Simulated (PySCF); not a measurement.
# The second ionisation energy along the halogens

All values are computed (PySCF 2.14, energy differences of UHF-based or UKS calculations, no spin-orbit coupling). Values in eV. The last column holds reference values (NIST; (s) semi-empirical, (t) theoretical, else measured). Unmarked ones compare directly (S terms, centres of terms, or small fine structure); those marked * lie between the lowest fine-structure levels and include a spin-orbit shift.

```json
{"element": "F (aug-cc-pV5Z, non-relativistic)", "configurations": "[He] 2s2 2p4 → [He] 2s2 2p3", "UHF": "33.395", "LDA": "35.285", "PBE": "35.431", "PBE0": "35.260", "r2SCAN": "35.121", "SCS-MP2 (valence)": "34.966", "reference": "34.950"}
{"element": "Cl (aug-cc-pV(5+d)Z, non-relativistic)", "configurations": "[Ne] 3s2 3p4 → [Ne] 3s2 3p3", "UHF": "22.594", "LDA": "23.979", "PBE": "23.845", "PBE0": "23.840", "r2SCAN": "23.812", "SCS-MP2 (valence)": "23.666", "reference": "23.771"}
{"element": "Br (aug-cc-pV5Z-PP with ECP10MDF, ECP)", "configurations": "[Ar] 3d10 4s2 4p4 → [Ar] 3d10 4s2 4p3", "UHF": "20.231", "LDA": "21.578", "PBE": "21.310", "PBE0": "21.333", "r2SCAN": "21.414", "SCS-MP2 (valence)": "21.208", "reference": "21.409"}
{"element": "I (aug-cc-pV5Z-PP with ECP28MDF, ECP)", "configurations": "[Kr] 4d10 5s2 5p4 → [Kr] 4d10 5s2 5p3", "UHF": "17.664", "LDA": "19.025", "PBE": "18.714", "PBE0": "18.730", "r2SCAN": "18.747", "SCS-MP2 (valence)": "18.551", "reference": "18.750"}
{"element": "At (aug-cc-pV5Z-PP with ECP60MDF, ECP)", "configurations": "[Xe] 4f14 5d10 6s2 6p4 → [Xe] 4f14 5d10 6s2 6p3", "UHF": "16.644", "LDA": "18.065", "PBE": "17.725", "PBE0": "17.726", "r2SCAN": "17.676", "SCS-MP2 (valence)": "17.520", "reference": "17.88 ± 0.02 (s) *"}
```

Which of these methods has the smallest mean absolute error against the measured values here?

r2SCAN, with 0.055 eV.

| method | elements | mean error (eV) | mean absolute error (eV) | largest error (eV) |
| --- | --- | --- | --- | --- |
| UHF | 4 | -1.249 | 1.249 | -1.555 |
| LDA | 4 | 0.247 | 0.247 | 0.335 |
| PBE | 4 | 0.105 | 0.172 | 0.481 |
| PBE0 | 4 | 0.071 | 0.118 | 0.310 |
| r2SCAN | 4 | 0.054 | 0.055 | 0.171 |
| SCS-MP2 (valence) | 4 | -0.122 | 0.130 | -0.201 |

For At a determinant mixes LS terms or the coupling is close to jj, so these rows are model values.

Errors include the incompleteness of the basis and the frozen core.

"Valence" correlates the outer s and p shells and, in groups 3 to 12 and the f block, the outer d or f shell, open or full, or the next shell where the ion has no valence electron left; the wider scheme adds the next inner shell.
